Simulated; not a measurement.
`CCCBO` + H₂ → `CCC` + `BO`  (hydrogenolysis of a C–B bond)

Program: an electronic-structure code. Geometries: PBE0-D4/def2-TZVP. ΔE: electronic, gas phase. CCSD(T)/CBS is the MP2 limit (def2-TZVPP, def2-QZVPP) plus CCSD(T) − MP2 in def2-TZVPP, frozen cores. This one scheme is used for every species. Each species was taken in one conformer, which may not be the lowest.

```json
{"species": "`CCCBO`", "CCSD(T)/def2-TZVPP energy (Eh)": "-219.48841"}
{"species": "H₂", "CCSD(T)/def2-TZVPP energy (Eh)": "-1.17233"}
{"species": "`CCC`", "CCSD(T)/def2-TZVPP energy (Eh)": "-118.91565"}
{"species": "`BO`", "CCSD(T)/def2-TZVPP energy (Eh)": "-101.75204"}
```

Q: Work out ΔE.

A: ΔE = (-118.91565) + (-101.75204) − (-219.48841) − (-1.17233) = -0.00695 Eh = -4.4 kcal/mol. CCSD(T)/CBS gives -3.8 kcal/mol.

Largest T1 diagnostic among the species: 0.014.

The D4 term adds +2.1 kcal/mol with B3LYP and +1.2 kcal/mol with PBE0; it sums over pairs of atoms, weighted by their polarisabilities, and B3LYP, whose exchange is more repulsive, gets the larger term. In def2-TZVPP, CCSD(T) changes the Hartree–Fock value by +6.1 kcal/mol (the triples alone add +1.1 kcal/mol) and MP2 changes it by +6.9 kcal/mol.

B3LYP here is the variant with VWN-RPA as its local correlation; programs differ in this.

Wall-clock times of runs on species here (2 to 14 atoms): PBE0-D4/def2-TZVPP single point (4 runs), 0.05 to 3.1 s each; CCSD(T)/def2-TZVPP single point (4 runs), 0.1 s to 4.1 min each. They ran on 2 to 4 threads of Arm Neoverse V1 (where recorded). Some hosts were shared with other jobs. The program was a development build.
